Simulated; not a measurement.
C₃H₁₁NSi, SMILES `C[SiH2]N(C)C`. The species carries charge 0 and has multiplicity 1.

```xyz
16

C     1.0075    1.2869    1.6506
Si    0.2120   -0.3233    1.1447
N    -0.1013   -0.3492   -0.5497
C    -0.2840   -1.6019   -1.2404
C    -0.7420    0.7594   -1.2122
H     0.3252    2.1327    1.5382
H     1.2915    1.2362    2.7054
H     1.9061    1.4859    1.0626
H    -1.0112   -0.5125    1.9922
H     1.1103   -1.4798    1.4146
H     0.1113   -1.5381   -2.2623
H     0.2517   -2.4026   -0.7258
H    -1.3424   -1.8966   -1.3151
H    -0.5373    1.6956   -0.6890
H    -0.3624    0.8658   -2.2363
H    -1.8351    0.6416   -1.2775
```

Task: List the harmonic frequencies (cm⁻¹, unscaled) at PBE0-D4/def2-TZVP. (Best estimate.)

Result: Computed: 51, 124, 168, 191, 219, 249, 304, 363, 506, 642, 716, 718, 763, 872, 925, 969, 1030, 1092, 1120, 1169, 1239, 1275, 1323, 1438, 1448, 1451, 1469, 1472, 1481, 1500, 1520, 2140, 2206, 2971, 2976, 3029, 3036, 3050, 3114, 3117, 3131, 3141.

Task: Is this a minimum?

Result: Yes, all 42 modes are real.

Task: Give the ideal-gas thermochemistry at 298.15 K and 1 bar (rigid rotor, harmonic oscillator; point group C1, symmetry number 1).

Result: Zero-point energy 357.2 kJ/mol; H(298) − E = 381.5 kJ/mol; entropy 365.8 J/(mol·K), of which translation 164.9, rotation 111.6, vibration 89.4; G(298) − E = 272.5 kJ/mol. Modes under 100 cm⁻¹ are hindered rotations or soft bends, so the harmonic entropy is rough.

Task: Rotational constants (cm⁻¹)?

Result: 0.2109, 0.08679, 0.06774.

Wall times of runs on this molecule (16 atoms): PBE0-D4/def2-TZVP relaxation, 17 s; PBE0-D4/def2-TZVP vibrational analysis, 93 s. They ran on one NVIDIA H100 GPU, with 2 threads of AMD EPYC 7R13. The hosts and some GPUs were shared, and the program was a development build.
